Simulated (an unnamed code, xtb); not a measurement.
**Relative energy of two structures of CAuCl3**

Structure X: `Cl[C](Cl)(Cl)[Au]`, a singlet. Structure Y: a singlet given by its coordinates. Both are isolated molecules in the gas phase, relaxed with r2SCAN-D4/def2-SVP.

X (Å):

```xyz
5

C    -1.9184    1.0959   -1.1500
Au   -3.7864    0.3884   -1.0678
Cl   -1.7792    2.5464   -0.1162
Cl   -0.7772   -0.1517   -0.5729
Cl   -1.5141    1.5312   -2.8350
```

Y (Å):

```xyz
5

C     0.1344    0.7211    0.1513
Au   -0.4486   -1.1028    0.0743
Cl   -1.1380   -3.2596   -0.0164
Cl    1.1997    1.4268   -0.9842
Cl   -0.3530    1.8238    1.3632
```

Close contacts (Å): C1–Au2 1.92, C1–Cl4 1.71, C1–Cl5 1.71, Au2–Cl3 2.27.

Quicker runs give these differences E(Y) − E(X): GFN2-xTB +0.165 eV; r2SCAN-D4/def2-SVP//GFN2-xTB −0.880 eV.

Task: Estimate E(Y) − E(X) at the level CCSD(T)/def2-SVP + ΔMP2/def2-TZVPP.

Result: Calculated at CCSD(T)/def2-SVP + ΔMP2/def2-TZVPP: E(Y) − E(X) = −0.819 eV, so structure Y lies lower.

The same difference at several levels:

```tsv
level	geometry	E(Y) − E(X) (eV)	departure from the last row (eV)	job, with rough time for the two
GFN2-xTB	GFN2-xTB	+0.165	+0.984	optimisation
r2SCAN-D4/def2-SVP//GFN2-xTB	GFN2-xTB	−0.880	−0.061	single point, 12 s
r2SCAN-D4/def2-SVP	r2SCAN-D4/def2-SVP	−0.862	−0.043	optimisation, 72 s
HF/def2-SVP	r2SCAN-D4/def2-SVP	−0.555	+0.265	part of the CCSD(T) run
MP2/def2-SVP	r2SCAN-D4/def2-SVP	−0.731	+0.088	part of the CCSD(T) run
CCSD(T)/def2-SVP	r2SCAN-D4/def2-SVP	−0.668	+0.151	single point
CCSD(T)/def2-SVP + ΔMP2/def2-TZVPP	r2SCAN-D4/def2-SVP	−0.819		single point, 2.1 min
```

GFN2-xTB puts the two in the other order. The largest departure from CCSD(T)/def2-SVP + ΔMP2/def2-TZVPP is that of GFN2-xTB, 0.984 eV. The last row adds to CCSD(T) the change of the MP2 difference between the two basis sets, here −0.151 eV, a large step that makes the value less sure.

With harmonic frequencies from r2SCAN-D4/def2-SVP (ideal gas, rigid rotor, one conformer each, 400 K, 1 atm): on the last row, ΔE + ΔZPE = −0.821, ΔH = −0.813, ΔG = −0.876 eV.

The T1 diagnostic of structures X and Y is large, so the coupled-cluster value is less sure. The correlated steps freeze 16 core orbitals; the last core shell of Au is correlated, in a basis made for valence electrons. Atoms past krypton carry core potentials in the def2 sets and no spin–orbit term is included. Run with the unnamed code, xtb 6.7.1; the last row on 1 thread of Intel(R) Xeon(R) Processor @ 2.50GHz (Skylake/Cascade Lake) on a shared host.

Wall times with 5 atoms in the input: unnamed code (10 runs), 5.7 s to 3.7 min each. They ran on one thread of Intel Xeon at 2.5 GHz (Skylake/Cascade Lake). The machines were shared, and the unnamed code was a development build.
